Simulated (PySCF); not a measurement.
## 19F chemical shifts

[PySCF: GIAO PBE0/pcSseg-1 shieldings; structure optimised with GFN2-xTB; non-relativistic; no solvent model; one computed conformer; rapidly exchanging positions averaged]

Shieldings were converted by a linear fit to measured shifts: 19F (scatter 6.0 ppm rms, 7.0 ppm with the 5 outliers that the fit left out vs CFCl3, solution or neat liquid, with a term for F on sp3 carbon). A few per cent of atoms miss by over 2 rms, more outside the fitted compound classes.

(1) Give the 19F shifts of `O=C(F)c1ccccc1C(F)(F)F`, `FC(F)C1=CC[C@H](F)CC1`, `O=[P@@](O)(CC(F)(F)F)C(F)(F)F`, `FC1=C(C(F)(F)F)CC1`, `N#CCP=C=C(F)C(F)(F)F`, `O=C(F)c1ccc(C(F)(F)F)cc1`.

(2) Order these by 19F shift, lowest first.
A. Cc1csc(C(=O)F)c1C
B. CC1=C[C@@H]2C=C[C@@]1(F)[C@@H]2Cl
C. CCCCC#CC(F)(F)F

Answers

(1) 
```tsv
compound	environment	δ (ppm)
[O:1]=[C:2]([F:3])[c:4]1[cH:5][cH:6][cH:7][cH:8][c:9]1[C:10]([F:11])([F:12])[F:13]	F3: fluorine bonded to C	16.1
[O:1]=[C:2]([F:3])[c:4]1[cH:5][cH:6][cH:7][cH:8][c:9]1[C:10]([F:11])([F:12])[F:13]	F11/12/13: fluorine of a CF3 group (×3)	-62.8
[F:1][C@H:2]1[CH2:3][CH:4]=[C:5]([CH:6]([F:7])[F:8])[CH2:9][CH2:10]1	F7: fluorine of a CF2 group	-119.0
[F:1][C@H:2]1[CH2:3][CH:4]=[C:5]([CH:6]([F:7])[F:8])[CH2:9][CH2:10]1	F8: fluorine of a CF2 group	-135.3
[F:1][C@H:2]1[CH2:3][CH:4]=[C:5]([CH:6]([F:7])[F:8])[CH2:9][CH2:10]1	F1: fluorine on an sp3 carbon	-188.4
[O:1]=[P@@:2]([OH:3])([CH2:4][C:5]([F:6])([F:7])[F:8])[C:9]([F:10])([F:11])[F:12]	F6/7/8: fluorine of a CF3 group (×3)	-55.5
[O:1]=[P@@:2]([OH:3])([CH2:4][C:5]([F:6])([F:7])[F:8])[C:9]([F:10])([F:11])[F:12]	F10/11/12: fluorine of a CF3 group (×3)	-78.6
[F:1][C:2]1=[C:3]([C:4]([F:5])([F:6])[F:7])[CH2:8][CH2:9]1	F5/6/7: fluorine of a CF3 group (×3)	-65.8
[F:1][C:2]1=[C:3]([C:4]([F:5])([F:6])[F:7])[CH2:8][CH2:9]1	F1: vinylic fluorine	-75.0
[N:1]#[C:2][CH2:3][P:4]=[C:5]=[C:6]([F:7])[C:8]([F:9])([F:10])[F:11]	F9/10/11: fluorine of a CF3 group (×3)	-66.5
[N:1]#[C:2][CH2:3][P:4]=[C:5]=[C:6]([F:7])[C:8]([F:9])([F:10])[F:11]	F7: vinylic fluorine	-127.3
[O:1]=[C:2]([F:3])[c:4]1[cH:5][cH:6][c:7]([C:8]([F:9])([F:10])[F:11])[cH:12][cH:13]1	F3: fluorine bonded to C	9.4
[O:1]=[C:2]([F:3])[c:4]1[cH:5][cH:6][c:7]([C:8]([F:9])([F:10])[F:11])[cH:12][cH:13]1	F9/10/11: fluorine of a CF3 group (×3)	-64.0
```

(2) B (-194.0 ppm, fluorine on an sp3 carbon), C (-49.7 ppm, fluorine of a CF3 group), A (27.1 ppm, fluorine bonded to C).

Time and hardware: 9 timed runs behind this (PBE0/pcSseg-1 NMR shielding; inputs of 13 to 19 atoms) needed 24 s to 3.6 min of wall time each (median 40 s), on one thread of Arm Neoverse V1 or Arm Neoverse V2 (where recorded). Some hosts were shared with other jobs, which can slow a run.
